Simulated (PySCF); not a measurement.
## A survey of 17O NMR shifts

Theoretical values (PySCF 2.14): structure optimised with GFN2-xTB, shielding tensors at PBE0/pcSseg-1 (GIAO). One computed conformer, gas phase, equivalent nuclei averaged, non-relativistic.

Shieldings were converted by a linear fit to measured shifts: 17O (scatter 10.7 ppm rms, 12.2 ppm with the 3 outliers that the fit left out vs liquid water, solution or neat liquid). A few per cent of atoms miss by over 2 rms, more outside the fitted compound classes.

Give the 17O shifts of `C1=CC(c2ccco2)C=CO1`, `C=COC(=O)c1ccccc1`, `C[P@@]1(=O)CCC=C1[SiH3]`, `O=S(=O)(O)[C@@H]1C[C@H]1F`, `CC[SiH2]SC(C)(C)C=O`, `OCc1ccc2occc2c1`, `COC(=O)c1pcc(C)cp1`, `COC(=O)c1cpc(C)pc1`.

Results:


| compound | environment | δ (ppm) |
| --- | --- | --- |
| [CH:1]1=[CH:2][CH:3]([c:4]2[cH:5][cH:6][cH:7][o:8]2)[CH:9]=[CH:10][O:11]1 | O8: aromatic ring oxygen | 239.5 |
| [CH:1]1=[CH:2][CH:3]([c:4]2[cH:5][cH:6][cH:7][o:8]2)[CH:9]=[CH:10][O:11]1 | O11: ether oxygen | 113.6 |
| [CH2:1]=[CH:2][O:3][C:4](=[O:5])[c:6]1[cH:7][cH:8][cH:9][cH:10][cH:11]1 | O5: ester carbonyl oxygen | 331.4 |
| [CH2:1]=[CH:2][O:3][C:4](=[O:5])[c:6]1[cH:7][cH:8][cH:9][cH:10][cH:11]1 | O3: ester alkoxy oxygen | 186.7 |
| C[P@@]1(=O)CCC=C1[SiH3] | P=O oxygen | 77.3 |
| [O:1]=[S:2](=[O:3])([OH:4])[C@@H:5]1[CH2:6][C@H:7]1[F:8] | O3: S=O oxygen | 188.0 |
| [O:1]=[S:2](=[O:3])([OH:4])[C@@H:5]1[CH2:6][C@H:7]1[F:8] | O1: S=O oxygen | 173.6 |
| [O:1]=[S:2](=[O:3])([OH:4])[C@@H:5]1[CH2:6][C@H:7]1[F:8] | O4: oxygen bonded to S, H | 139.0 |
| CC[SiH2]SC(C)(C)C=O | aldehyde oxygen | 476.9 |
| [OH:1][CH2:2][c:3]1[cH:4][cH:5][c:6]2[o:7][cH:8][cH:9][c:10]2[cH:11]1 | O7: aromatic ring oxygen | 196.4 |
| [OH:1][CH2:2][c:3]1[cH:4][cH:5][c:6]2[o:7][cH:8][cH:9][c:10]2[cH:11]1 | O1: alcohol oxygen | 28.8 |
| [CH3:1][O:2][C:3](=[O:4])[c:5]1[p:6][cH:7][c:8]([CH3:9])[cH:10][p:11]1 | O4: ester carbonyl oxygen | 335.3 |
| [CH3:1][O:2][C:3](=[O:4])[c:5]1[p:6][cH:7][c:8]([CH3:9])[cH:10][p:11]1 | O2: ester alkoxy oxygen | 122.1 |
| [CH3:1][O:2][C:3](=[O:4])[c:5]1[cH:6][p:7][c:8]([CH3:9])[p:10][cH:11]1 | O4: ester carbonyl oxygen | 343.8 |
| [CH3:1][O:2][C:3](=[O:4])[c:5]1[cH:6][p:7][c:8]([CH3:9])[p:10][cH:11]1 | O2: ester alkoxy oxygen | 123.9 |

Cost: 8 timed runs behind this (PBE0/pcSseg-1 NMR shielding; inputs of 13 to 23 atoms) took 22 s to 1.9 min of wall time each (median 44 s), on one thread of Arm Neoverse N1 or Arm Neoverse V2 (where recorded). Some hosts were shared with other jobs.
